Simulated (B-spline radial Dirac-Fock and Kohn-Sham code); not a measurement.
# EELS cross sections of the Hs M1 (3s) edge

System: the free hassium atom in the configuration [Rn] 5f14 6d6 7s2 (predicted ground configuration). These are calculated numbers from a B-spline atomic structure program; the model is the first Born approximation with generalised oscillator strengths from a Dirac-Hartree-Slater potential (longitudinal and transverse terms; continuum final states only, so no white lines or fine structure). The edge is taken at 9268.7 eV (orbital energy of the model).

Partial cross sections σ(β, Δ) in barn, integrated over a window Δ above the edge and up to the collection semi-angle β, for parallel illumination:

| E₀ (kV) | β (mrad) | Δ = 25 eV | Δ = 50 eV | Δ = 100 eV | Δ = 200 eV | Δ = 300 eV |
| --- | --- | --- | --- | --- | --- | --- |
| 60 | 10 | 0.00264 | 0.00531 | 0.0106 | 0.0207 | 0.0305 |
| 60 | 20 | 0.0104 | 0.0209 | 0.0417 | 0.0818 | 0.120 |
| 60 | 50 | 0.0589 | 0.119 | 0.237 | 0.467 | 0.686 |
| 80 | 50 | 0.0751 | 0.151 | 0.301 | 0.591 | 0.869 |
| 100 | 100 | 0.224 | 0.458 | 0.920 | 1.82 | 2.69 |
| 120 | 5 | 0.00143 | 0.00285 | 0.00564 | 0.0110 | 0.0162 |
| 120 | 10 | 0.00566 | 0.0113 | 0.0223 | 0.0436 | 0.0640 |
| 120 | 20 | 0.0215 | 0.0428 | 0.0848 | 0.166 | 0.244 |
| 120 | 50 | 0.100 | 0.201 | 0.399 | 0.785 | 1.16 |
| 200 | 5 | ? | ? | ? | ? | ? |
| 200 | 10 | 0.0101 | 0.0201 | 0.0397 | 0.0777 | 0.114 |
| 200 | 20 | 0.0364 | 0.0723 | 0.143 | 0.280 | 0.412 |
| 200 | 100 | 0.255 | 0.528 | 1.07 | 2.14 | 3.17 |
| 300 | 10 | 0.0172 | 0.0339 | 0.0670 | 0.131 | 0.192 |

Problem. Give the row for 200 kV and 5 mrad.

Solution. 0.00258 b for 25 eV, 0.00511 b for 50 eV, 0.0101 b for 100 eV, 0.0197 b for 200 eV, 0.0289 b for 300 eV.
